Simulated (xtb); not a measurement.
Someone meant to run GFN2-xTB with ALPB(water) run with xtb on HClO, singlet, geometry from GFN2-xTB.

xtb was given this input:
```
$ xtb mol.xyz --gfn 2 --chrg 0 --uhf 0 --alpb water --json

# file mol.xyz
3

O    -0.00874070    1.09829644    0.01643599
H    -0.94458229    1.33506531    0.00439258
CI    0.05967693   -0.59537863   -0.00799297
```

It wrote (shortened):

```
########################################################################
[ERROR] Program stopped due to fatal error
-2- reading geometry input 'mol.xyz' failed
-1- Error: Cannot map symbol to atomic number
 --> mol.xyz:5:1-2
  |
5 | CI    0.05967693   -0.59537863   -0.00799297
  | ^^ unknown element
  |
########################################################################
```

Q: What went wrong, and how is it mended?

A: The element symbol of atom 3 was typed as CI. The program stops before any SCF cycle: `-1- Error: Cannot map symbol to atomic number`. Mend: type Cl.
```diff
-CI    0.05967693   -0.59537863   -0.00799297
+Cl     0.05967693    -0.59537863    -0.00799297
```
The mended run converges to -9.07204 Eh.
